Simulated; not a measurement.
Hs II, configuration [Rn] 5f14 6d3 7s2 7d2 (not the ground configuration). Calculated with a radial shooting solver on a logarithmic mesh with Libxc functionals: scalar-relativistic Kohn-Sham, LDA (Slater exchange, Perdew-Wang correlation), spin-unpolarised, spherical densities, point nucleus.

Local quantities along the radius. ELF = 1/(1 + alpha^2) is the electron localisation function; alpha = (tau - tau_W)/tau_unif compares the Pauli kinetic energy density with that of the uniform gas; 4 pi r^2 rho is in e/bohr. tau is taken from the large components.

r (bohr),ELF,alpha,4 pi r^2 rho
0.0004656,1.000,0.01055,24.85
0.0006515,1.000,0.01300,36.02
0.0009116,1.000,0.01652,51.31
0.001286,1.000,0.02207,71.93
0.001799,0.999,0.03106,96.72
0.002518,0.998,0.04725,124.2
0.003524,0.994,0.07971,149.5
0.004931,0.977,0.1532,165.4
0.006955,0.893,0.3455,164.7
0.009733,0.605,0.8077,150.0
0.01362,0.342,1.388,141.2
0.01906,0.448,1.111,164.7
0.02667,0.713,0.6349,210.7
0.03732,0.710,0.6387,218.9
0.05264,0.391,1.249,180.9
0.07366,0.485,1.031,195.8
0.1031,0.694,0.6642,218.2
0.1442,0.374,1.294,157.3
0.2018,0.563,0.8814,164.3
0.2847,0.649,0.7351,136.8
0.3984,0.295,1.546,68.79
0.5575,0.636,0.7560,66.85
0.7801,0.516,0.9676,43.01
1.092,0.483,1.034,21.62
1.54,0.424,1.165,9.085
2.155,0.319,1.462,3.359
3.015,0.110,2.844,1.107
4.22,0.048,4.454,0.5721
5.905,0.083,3.320,0.3938
8.329,0.023,6.477,0.09788
11.65,0.001,33.88,0.005838

On this mesh the ELF has minima near r = 0.014, 0.062, 0.17, 0.40 bohr, which separate the shells, and maxima near 0.032 (0.75), 0.10 (0.69), 0.24 (0.70), 0.56 (0.64), 1.3 (0.49).

The calculation behind this took 0.21 s on one thread (processor not recorded).
